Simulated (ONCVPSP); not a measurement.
**Logarithmic derivatives: curium, ONCV**

| Property | Result |
| --- | --- |
| Element | Cm (Z = 96) |
| Generator | ONCVPSP 4.0.1 |
| Type | optimised norm-conserving Vanderbilt (ONCV) |
| Functional | LDA (Perdew-Wang 92) |
| Relativity | scalar-relativistic |
| Frozen core | [Xe] 4f14 5d10 |
| Valence charge | 18 |
| Reference configuration | 5f7 6s2 6p6 6d1 7s0.5 (charge +1.5) |
| Partial waves | 6s+7s: rc 2.20 bohr, ncon 4, nbas 7, qcut 4.1 1/bohr, 2 projectors; 6p: rc 2.50 bohr, ncon 4, nbas 8, qcut 6.2 1/bohr, 2 projectors, debl 2.8 Ha; 6d: rc 3.45 bohr, ncon 4, nbas 9, qcut 3.6 1/bohr, 2 projectors, debl 3.5 Ha; 5f: rc 1.45 bohr, ncon 5, nbas 9, qcut 12.7 1/bohr, 2 projectors, debl 2.6 Ha |
| Local potential | polynomial inside 1.35 bohr (lpopt 5, dvloc0 0 Ha) |
| Core correction | Teter function, fcfact 5.25, rcfact 1.4 |

The phase is arctan(r·R′/R) of the radial function R(r), unwrapped; energies in Ha, scanned from -4 to 5 Ha. A pole is an energy at which the radial function vanishes at the test radius. The pseudo phase is shifted by a multiple of π to meet the all-electron one at the reference energy, and phase errors are pseudo minus all-electron; the curves can meet again beyond the range given. Levels narrower than the energy grid can be missing from the lists of poles. Where the grid stepped over a known ghost or core level, its pole and its step of π were put in at the level’s energy.

```
channel  radius (bohr)  reference energy (Ha)  poles, all-electron       poles, pseudo  unbroken range about the reference energy with phases within 0.05 rad  phase error 1 Ha above the reference energy (rad)
      s           2.23                  -0.48          -2.23, 3.34  -2.23, -1.79, 3.32                                                             above -1.8                                             +0.003
      p           2.53                  -1.33          -1.07, 3.16   -1.07, 2.71, 3.30                                                              below 2.7                                             -0.001
      d           3.50                  -0.42    -0.21, 1.76, 4.90         -0.21, 1.80                                                              below 0.3                                             +0.173
      f           1.47                  -0.63                 0.55                0.55                                                        the whole range                                             +0.000
```

Note: ghosts flagged at negative energy: s at -48.6 eV; GHOST(+) flagged for p at 74.3 eV, d at 363.2 eV. A true bound ghost makes a file unfit for plane-wave use.

Phases in the p channel:

```
E (Ha)  all-electron  pseudo
 -3.98         1.376   1.376
 -3.50         1.352   1.352
 -3.02         1.316   1.316
 -2.54         1.253   1.253
 -2.06         1.090   1.090
 -1.58        -0.293  -0.294
 -1.10        -1.550  -1.550
 -0.62        -1.753  -1.754
 -0.14        -1.948  -1.949
  0.34        -2.456  -2.461
  0.82        -3.847  -3.850
  1.30        -4.378  -4.378
  1.78        -4.542  -4.543
  2.26        -4.623  -4.626
  2.74        -4.676  -4.761
  3.22        -4.718  -7.847
  3.70        -4.756  -7.887
  4.18        -4.800  -7.928
  4.66        -4.862  -7.980
```

Timing: the ONCVPSP run behind this took 8.6 s of wall time on one thread (processor not recorded).
